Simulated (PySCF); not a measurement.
Compound: C₅H₁₀N₂OSi.
Numbering: `[CH3:1][O:2][CH2:3][c:4]1[cH:5][n:6][cH:7][n:8]1[SiH3:9]`

Cartesian coordinates in Å at the PBE0-D3(BJ)/def2-SVP level; atoms count from 1:
```xyz
19
C5H10N2OSi angstrom
C     -1.5078    0.0260    0.3237
O     -0.6174   -0.5227   -0.6100
C     -0.3938    0.2952   -1.7343
C      0.4459    1.4754   -1.3885
C      0.3975    2.8070   -1.7209
N      1.4428    3.4825   -1.1503
C      2.1066    2.5825   -0.4765
N      1.5586    1.3266   -0.5764
Si     2.0996   -0.1422    0.2874
H     -2.5172    0.1484   -0.1117
H     -1.1682    1.0112    0.6937
H     -1.5702   -0.6707    1.1702
H      0.1156   -0.3506   -2.4690
H     -1.3421    0.6326   -2.1920
H     -0.3371    3.3076   -2.3515
H      3.0024    2.7692    0.1176
H      3.4830    0.2125    0.7190
H      2.1399   -1.2981   -0.6440
H      1.2733   -0.4141    1.4933
```

Probes without a nucleus sit at each ring's centroid and 1 Å off its mean plane on both sides; NICS is minus the shielding there, NICSzz its component along the normal. Level: GIAO CAM-B3LYP/pcSseg-1 (PySCF, non-relativistic, gas phase) on the PBE0-D3(BJ)/def2-SVP geometry, one conformer.

Ring bond lengths (Å): C4–C5 1.373, C5–N6 1.369, N6–C7 1.306, C7–N8 1.374, N8–C4 1.386.

Problem. Give the NICS values of each ring in ppm.

Solution. 
```json
{"ring": "C4–C5–N6–C7–N8", "type": "5-membered ring with 2 N; formal bonds all aromatic", "NICS(0)": "-11.0", "NICS(1), two faces": "-10.6 / -10.6", "NICS(1)zz, two faces": "-28.4 / -28.4", "rms pucker (Å)": "0.00", "centre to ring atoms, mean (Å)": "1.16"}
```

Problem. What do they say, and how far can they be read as aromaticity?

Solution. 
- C4–C5–N6–C7–N8: mean NICS(1)zz -28.4 ppm, shielded. For a flat ring without four-coordinate atoms the NICS criterion counts such a value as aromatic.

Problem. And the bond-length index? HOMA = 1 − mean of α(R − Ropt)² over the ring bonds, with Krygowski's 1993 parameters (CC: Ropt 1.388 Å, α 257.7 Å⁻²; CN: Ropt 1.334 Å, α 93.52 Å⁻²).

Solution. 
- C4–C5–N6–C7–N8: HOMA 0.87; the largest term is that of N8–C4, α(R − Ropt)² = 0.25. The geometric and the magnetic index point the same way.

Problem. How do the values depend on the level or the medium?

Solution. 
```
                  level  NICS(0), C4–C5–N6–C7–N8  mean NICS(1)zz, C4–C5–N6–C7–N8
CAM-B3LYP/pcSseg-1, gas                    -11.0                           -28.4
     PBE0/pcSseg-1, gas                    -11.4                           -28.7
```

The geometry is the same throughout.

Wall time of the runs with 19 atoms in the input: PBE0/pcSseg-1 NMR shielding, 83 s; CAM-B3LYP/pcSseg-1 NMR shielding, 85 s. They ran on one thread of Arm Neoverse N1. Each time covers all that its run computed. The hosts were shared with other jobs, which can slow a run.
